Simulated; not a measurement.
Problem. Species: Rn+. Configuration: [Hg] 6p5. Calculated with a radial shooting solver on a logarithmic mesh with Libxc functionals: scalar-relativistic Kohn-Sham, PBE, spin-unpolarised, spherical densities, finite nucleus; Fermi nuclear charge, rms radius 5.6915 fm. Some entries of the table are withheld. Estimate them.

orbital,occ.,eigenvalue (eV),r(max) (bohr),<r> (bohr)
1s,2,-98561.37,(1),0.01504
2s,2,-17957.42,0.05343,0.06326
2p,6,-15235.38,0.04490,0.05800
3s,2,-4411.404,0.1508,0.1632
3p,6,-3641.267,0.1519,0.1660
3d,10,-2901.598,0.1239,0.1506
4s,2,-1058.813,0.3375,0.3567
4p,6,-806.5328,0.3577,0.3816
4d,10,-528.8181,0.3622,0.3987
4f,14,-226.1444,0.3208,(2)
5s,2,-210.8442,0.7199,(3)
5p,6,-137.2056,0.8007,0.8705
5d,10,-55.6471,0.9347,1.075
6s,2,-30.7480,(4),1.837
6p,5,-15.9488,2.023,2.348

Solution. 
(1) 1s r(max) (bohr): 0.009128
(2) 4f <r> (bohr): 0.4071
(3) 5s <r> (bohr): 0.7690
(4) 6s r(max) (bohr): 1.639

The run behind this took 0.15 s of wall time on one thread of Arm Neoverse V2. The host was shared with other jobs.
